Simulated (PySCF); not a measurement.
Species: C₄H₃F₃O₂.
Bonds: C1–O2, O2–C3, C3–O4 (double), C3–C5, C5–F6, C5–C7 (double), C7–F8, C7–F9. Hydrogens: H10, H11, H12 on C1.

Structure optimised with GFN2-xTB, isolated species.

(1) Give the optimised bond lengths and angles.

## Answers

(1) 
| bond | length (Å) | order |
| --- | --- | --- |
| C1–O2 | 1.422 | single |
| O2–C3 | 1.326 | single |
| C3=O4 | 1.201 | double |
| C3–C5 | 1.493 | single |
| C5–F6 | 1.341 | single |
| C5=C7 | 1.337 | double |
| C7–F8 | 1.318 | single |
| C7–F9 | 1.311 | single |
| C1–H10, C1–H11, C1–H12 | 1.090 | single |

Bonds in one row agree within 0.01 Å and their mean is given. Orders are formal, as drawn. A selection of angles:
| angle | degrees |
| --- | --- |
| C1–O2–C3 | 115.9 |
| O2–C3–O4 | 125.6 |
| O2–C3–C5 | 110.7 |
| O4–C3–C5 | 123.7 |
| C3–C5–F6 | 117.0 |
| C3–C5–C7 | 124.1 |
| F6–C5–C7 | 118.9 |
| C5–C7–F8 | 124.6 |
| C5–C7–F9 | 124.6 |
| F8–C7–F9 | 110.8 |

Dihedral angles: C1–O2–C3–O4 0° (synperiplanar); O2–C3–C5–F6 0° (synperiplanar); C3–C5–C7–F8 180° (antiperiplanar).

The 3 C–O bonds span 1.201 Å (C3=O4, drawn double) to 1.422 Å (C1–O2, drawn single), a spread of 0.221 Å. The 3 C–F bonds span 1.311 Å (C7–F9, drawn single) to 1.341 Å (C5–F6, drawn single), a spread of 0.030 Å. The C–C distances run from 1.337 Å (C5=C7, drawn double) to 1.493 Å (C3–C5, drawn single), a spread of 0.156 Å. The 9 heavy atoms lie in one plane (0.001 Å rms). Of the pairs four or more bonds apart, O4···F9 is among the closest relative to their van der Waals radii: 2.77 Å, 93 % of the sum of Bondi's values.

Point group: Cs (every atom within 0.08 Å of its image). No frequency check. One conformer, not necessarily the lowest.

All values are computed, not measured.

Run time: the TDDFT CAM-B3LYP/def2-SVPD run behind this (12 atoms in its input) took 38 s on one thread (processor not recorded).
